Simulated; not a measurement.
Isomers of C₃H₅ClSn, relaxed with PBE0-D4/def2-TZVP; electronic energies, one conformer each and not always the lowest. Functionals use def2-TZVPP; CBS adds triple-zeta CCSD(T) − MP2 to the MP2 limit of def2-TZVPP and def2-QZVPP.

Elements past krypton have def2 core potentials. Outer-core shells of Sn are correlated without core-valence functions. Spin–orbit coupling is left out.

(1) Order them by energy at frozen-core CCSD(T)/CBS, lowest first. (Best estimate.)
A. `C#C[CH](Cl)[SnH3]`
B. `C#[C][SnH]([CH3])[Cl]`
C. `Cl[C]1=C[CH2][SnH2]1`

(2) How do PBE0-D4, B3LYP-D4, ωB97M-V, r2SCAN-D4 place them (kJ/mol, against `C#[C][SnH]([CH3])[Cl]`)? (Best estimate.)

## Answers

(1) B (0.0 kJ/mol), C (131.8 kJ/mol), A (226.5 kJ/mol).

(2) The calculation gave: 
| isomer | PBE0-D4 | B3LYP-D4 | ωB97M-V | r2SCAN-D4 |
| --- | --- | --- | --- | --- |
| `C#C[CH](Cl)[SnH3]` | 205.1 | 208.0 | 214.8 | 211.0 |
| `Cl[C]1=C[CH2][SnH2]1` | 97.3 | 125.6 | 124.8 | 111.3 |

B3LYP here is the variant with VWN-RPA as its local correlation; programs differ in this.

Wall-clock times of runs on species here (10 atoms): PBE0-D4/def2-TZVPP single point (3 runs), 2.9 to 3.3 s each; CCSD(T)/def2-TZVPP single point (3 runs), 2.2 to 3.7 min each. They ran on 4 threads of Arm Neoverse V2 (where recorded). Some hosts were shared with other jobs. The program was a development build.
